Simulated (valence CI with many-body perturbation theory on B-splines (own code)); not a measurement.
Results of a calculation; reference values are marked as such.
# Fm LXXXVI: input, log and results

The program does CI of the valence electrons with many-body perturbation theory for a frozen closed Dirac-Fock core.

Command, and the settings that its task file holds:

```sh
python run_cv.py task.json out
```

```
atom Fm  Z=100  mass_number=257  rms_radius_fm=5.8852
core [Ne] 3s1
valence 3s2 3p3
avg = 1
basis = S
breit = 1
cap = 10000
capref = 1200
cscale = 1
de = 0.0
dress = 0
eps = 2e-08
extrap = 1
h = 0.27
hh = 1
l2 = 3
lcore = 6
maxit = 60
n2 = 5
natural = 1
nlev = 20
nno = [3, 3, 3, 2, 1]
nroot = 26
nsp = [3, 3, 2, 1, 0]
pt2 = 1
qed = 1
rpa = 1
s1 = 1
s2 = 1
s3 = 1
screen = 1
tol = 2e-05
whole = 1
```

Problem. What became of the run, and why?

Solution. It gave no result: the perturbation theory needs a core of closed shells. The program said: "the core must hold closed shells only".
